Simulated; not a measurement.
Consider the formal exchange of groups at the Si–C bond: `C[SiH](C)[NH][AlH2]` + `FC1([SiH3])C=C1` → `C[SiH]([SiH3])[NH][AlH2]` + `CC1(F)C=C1`.

Program: an electronic-structure code. Geometries: PBE0-D4/def2-TZVP. ΔE: electronic, gas phase. CBS: MP2 limit from def2 TZ/QZ plus the TZ coupled-cluster correction, frozen cores. Functionals use def2-TZVPP. One conformer a species, not always the lowest.

Problem. Is it downhill or uphill in electronic energy at CCSD(T)/CBS, and by how much? (Estimate.)

Solution. The calculation gave: Uphill: ΔE = +5.3 kcal/mol.

Problem. What do these levels give: B2PLYP, PBE0, CCSD/def2-TZVPP, HF/def2-QZVPP, SCS-MP2/def2-QZVPP, MP2/CBS(def2)? (An estimate is asked.)

Solution. Computed: B2PLYP 5.5, PBE0 2.6, CCSD/def2-TZVPP 4.6, HF/def2-QZVPP 5.3, SCS-MP2/def2-QZVPP 6.5, MP2/CBS(def2) 7.1 kcal/mol.

Largest T1 diagnostic among the species: 0.012.

Wall-clock time of a run on species here: PBE0-D4/def2-TZVP vibrational analysis, 3.4 min. It ran on 2 threads of Arm Neoverse V1. Shared host; development build.
